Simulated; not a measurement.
The numbers below are computed, except where a source is named.
The hassium ion Hs+, 107 electrons, occupied as [Rn] 5f14 6d5 7s2 (the NIST ground configuration).

Level of theory: scalar-relativistic Kohn-Sham, PBE, spin-unpolarised, spherical densities, point nucleus; hard spherical wall at 2 bohr (a radial shooting solver on a logarithmic mesh with Libxc functionals).

Energy parts (hartree):
part                        energy
total                  -42604.9571
kinetic                 55559.4666
electron-nucleus      -113076.8299
Hartree                 15554.7459
exchange-correlation     -642.3397

Orbitals (lengths in bohr, moments of r in powers of bohr; r(90%) holds 90 % of the orbital's charge):
| orbital | occ. | eigenvalue (hartree) | <r^2> | r(90%) |
|---|---|---|---|---|
| 1s | 2 | -6434.617 | 0.0001580 | 0.0198 |
| 2s | 2 | -1284.942 | 0.002312 | 0.0693 |
| 2p | 6 | -983.3238 | 0.002341 | 0.0717 |
| 3s | 2 | -338.8223 | 0.01500 | 0.169 |
| 3p | 6 | -258.0565 | 0.01765 | 0.185 |
| 3d | 10 | -206.3715 | 0.01499 | 0.175 |
| 4s | 2 | -92.99119 | 0.06733 | 0.349 |
| 4p | 6 | -66.89440 | 0.08407 | 0.392 |
| 4d | 10 | -47.21379 | 0.09072 | 0.414 |
| 4f | 14 | -28.37375 | 0.08313 | 0.409 |
| 5s | 2 | -21.55429 | 0.2654 | 0.685 |
| 5p | 6 | -13.04401 | 0.3558 | 0.798 |
| 5d | 10 | -6.08170 | 0.4712 | 0.934 |
| 6s | 2 | -2.24716 | 1.130 | 1.41 |
| 6p | 6 | 0.00232 | 1.444 | 1.55 |
| 5f | 14 | 0.24239 | 0.7523 | 1.23 |
| 6d | 5 | 2.26508 | 1.666 | 1.64 |
| 7s | 2 | 4.31800 | 1.775 | 1.72 |
| 6f | 0 | 5.04809 | 1.700 | 1.69 |
| 7p | 0 | 6.76930 | 1.722 | 1.74 |
| 7d | 0 | 9.55653 | 1.657 | 1.75 |

The highest occupied level is 7s at 117.50 eV. The density falls to 0.001 e/bohr^3 at r = 1.98 bohr. Summed over all electrons, <r^2> = 43.73 bohr^2, which gives a Langevin (diamagnetic) susceptibility term of -34.6 x 10^-6 cm^3/mol. The pressure on the wall is 29100 GPa.

The run behind this took 0.26 s on one thread (processor not recorded).
